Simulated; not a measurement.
Born–Oppenheimer molecular dynamics of CH11AlN2 (15 atoms, charge 0, multiplicity 1). It starts from a rough guess of a transition structure, not a stationary point.

Level of theory: UKS PBE0-D4/STO-3G.

```json
{"ensemble": "NVE (velocity Verlet)", "time step": "0.5 fs", "steps asked": "150", "starting velocities drawn for": "600 K", "seed": "939434"}
```

First frame:

```xyz
15
Properties=species:S:1:pos:R:3
Al -0.972 -0.091 -0.603
C 0.757 -1.585 -0.770
H -1.348 -0.124 -2.098
H -2.036 -0.540 0.431
H 0.044 1.251 0.855
N -0.501 2.036 -0.088
H 0.527 -0.740 0.320
N 0.485 0.096 1.378
H 0.034 -2.368 -1.012
H 1.085 -1.146 -1.716
H 1.624 -2.086 -0.338
H -1.237 2.622 0.282
H 0.197 2.626 -0.519
H -0.092 -0.174 2.167
H 1.433 0.223 1.710
```

How far do the bonds stretch over the last three quarters of this one trajectory? (Pairs bonded in most of those frames.)


```json
{"bond": "Al1–C2", "mean (Å)": "2.062", "spread (Å)": "0.206", "shortest": "1.72", "longest": "2.40"}
{"bond": "Al1–H3", "mean (Å)": "1.506", "spread (Å)": "0.032", "shortest": "1.46", "longest": "1.56"}
{"bond": "Al1–H4", "mean (Å)": "1.510", "spread (Å)": "0.043", "shortest": "1.45", "longest": "1.58"}
{"bond": "Al1–N6", "mean (Å)": "1.979", "spread (Å)": "0.116", "shortest": "1.77", "longest": "2.10"}
{"bond": "C2–H9", "mean (Å)": "1.104", "spread (Å)": "0.032", "shortest": "1.05", "longest": "1.16"}
{"bond": "C2–H10", "mean (Å)": "1.101", "spread (Å)": "0.033", "shortest": "1.04", "longest": "1.15"}
{"bond": "C2–H11", "mean (Å)": "1.108", "spread (Å)": "0.040", "shortest": "1.04", "longest": "1.18"}
{"bond": "H5–N6", "mean (Å)": "1.116", "spread (Å)": "0.042", "shortest": "1.05", "longest": "1.23"}
{"bond": "N6–H12", "mean (Å)": "1.047", "spread (Å)": "0.032", "shortest": "0.99", "longest": "1.10"}
{"bond": "N6–H13", "mean (Å)": "1.047", "spread (Å)": "0.016", "shortest": "1.01", "longest": "1.07"}
{"bond": "H7–N8", "mean (Å)": "1.080", "spread (Å)": "0.086", "shortest": "0.94", "longest": "1.27"}
{"bond": "N8–H14", "mean (Å)": "1.059", "spread (Å)": "0.067", "shortest": "0.94", "longest": "1.18"}
{"bond": "N8–H15", "mean (Å)": "1.057", "spread (Å)": "0.054", "shortest": "0.97", "longest": "1.15"}
```

Mean temperature of the second half: 1528 K. The conserved energy stayed within 0.76 meV per atom of its start (net change -0.44 meV per atom), so the integration is sound. The system heated up, since it started high on the potential surface and ran downhill. A run of 0.075 ps of so small a system gives no equilibrium averages. The orbitals stay closed-shell, which can raise the energy where a bond breaks towards radicals; this wasn't checked here. Limits of this set-up: minimal basis.

Time of the run: 9.5 min on 1 CPU thread of a shared host.
